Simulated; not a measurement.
Re3+, 72 electrons, occupied as [Xe] 4f14 5d4 (the NIST ground configuration). All-electron calculation, scalar-relativistic Kohn-Sham, SCAN, spin-polarised, spherical densities, finite nucleus; open shells are filled with parallel spins first (spin-orbit coupling, left out, can overturn this in heavy ions); meta-GGA in the generalised Kohn-Sham scheme; Fermi nuclear charge, rms radius 5.3698 fm. Program: a radial shooting solver on a logarithmic mesh with Libxc functionals.

Radial electron density D(r) = 4 pi r^2 rho(r):

r (bohr),D(r) (e/bohr),spin D(r)
0.001377,13.19,-0.000152
0.001577,16.08,-0.000185
0.001821,19.72,-0.000226
0.002104,24.04,-0.000275
0.002429,29.13,-0.000331
0.002806,35.01,-0.000396
0.00324,41.72,-0.000470
0.003742,49.20,-0.000551
0.004322,57.36,-0.000640
0.004991,65.98,-0.000735
0.005764,74.75,-0.000833
0.006604,82.77,-0.000928
0.007626,90.46,-0.00103
0.008808,96.74,-0.00114
0.01017,101.0,-0.00126
0.01175,102.9,-0.00141
0.01357,102.2,-0.00161
0.01567,99.48,-0.00185
0.01809,95.62,-0.00213
0.0209,92.25,-0.00235
0.02413,91.27,-0.00222
0.02787,94.35,-0.00118
0.03193,101.7,0.00158
0.03688,113.2,0.00797
0.04259,125.9,0.0203
0.04919,135.7,0.0413
0.0568,138.6,0.0734
0.0656,133.2,0.117
0.07576,121.8,0.169
0.0875,110.7,0.220
0.101,106.6,0.254
0.1167,111.9,0.253
0.1337,121.5,0.208
0.1544,127.3,0.118
0.1783,120.2,0.0140
0.2059,100.6,-0.0459
0.2378,78.68,-0.00442
0.2747,66.53,0.145
0.3172,68.05,0.342
0.3664,75.96,0.472
0.4231,78.72,0.421
0.4886,70.44,0.203
0.5643,54.50,-0.0297
0.6465,39.28,-0.0475
0.7467,27.86,0.273
0.8623,21.38,0.955
0.9959,17.55,1.83
1.15,14.31,2.62
1.328,10.80,3.01
1.534,7.351,2.90
1.772,4.526,2.39
2.046,2.555,1.71
2.363,1.314,1.04
2.707,0.6331,0.560
3.126,0.2553,0.241
3.611,0.08598,0.0840
4.17,0.02309,0.0229
4.816,0.004728,0.00471
5.561,0.0007057,0.000705

D(r) has 4 maxima, at r = 0.0121, 0.0555, 0.154, 0.410 bohr, and minima at 0.0234, 0.100, 0.288 bohr, inside which lie 1.90, 11.07, 29.84 electrons.

The calculation behind this needed 0.21 s of wall time on one thread (processor not recorded).
